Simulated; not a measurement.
Born–Oppenheimer molecular dynamics of BrGe$_{2}$H$_{7}$ (10 atoms, charge 0, multiplicity 1). It starts at the highest image of a converged band. Of that band: Neighbouring images differ by up to 1.3 eV, so the band resolves the path poorly. A vibrational analysis at the climbing image gives one clearly imaginary mode, 740i cm⁻¹: a first-order saddle point.

Level of theory: RKS B3LYP-D4/def2-SVP.

- ensemble: NVE (velocity Verlet)
- time step: 0.5 fs
- steps asked: 200
- starting velocities drawn for: 300 K
- seed: 6991

First frame:

```xyz
10
Properties=species:S:1:pos:R:3
Ge -0.260 0.043 0.027
Ge -0.051 -0.015 2.861
H -1.140 -0.172 3.933
H 0.943 -1.187 2.855
H 0.666 1.342 2.942
H 1.266 0.148 0.344
H -0.700 1.356 -0.615
H -0.513 -1.294 -0.664
Br -3.094 -0.153 0.806
H -1.220 -0.068 1.532
```

(1) How far do the bonds stretch over the last three quarters of this one trajectory? (Pairs bonded in most of those frames.)

## Answers

(1) 
```
   bond  mean (Å)  spread (Å)  shortest  longest
 Ge1–H6     1.546       0.024      1.50     1.59
 Ge1–H7     1.541       0.025      1.50     1.58
 Ge1–H8     1.545       0.016      1.52     1.58
Ge1–Br9     2.463       0.234      2.12     2.80
 Ge2–H3     1.555       0.048      1.48     1.63
 Ge2–H4     1.549       0.044      1.47     1.62
 Ge2–H5     1.538       0.015      1.51     1.57
Ge2–H10     1.547       0.027      1.50     1.60
```

Pairs bonded in part of these frames only: Ge1–Ge2 38 %, Ge1–H10 20 %.

Mean temperature of the second half: 1788 K. The conserved energy stayed within 0.095 meV per atom of its start (net change 0.041 meV per atom), so the integration is sound. The kinetic energy rose, since the run started high on the potential surface and went downhill. It ends in pieces (BrGeH3 + GeH4), so much of that is their flight and rotation, not heat. A run of 0.1 ps of so small a system gives no equilibrium averages. The orbitals stay closed-shell, which can raise the energy where a bond breaks towards radicals; this wasn't checked here.

Run time: 9.9 min on 4 threads of Arm Neoverse V1, on a shared host, peak memory 0.4 GiB.
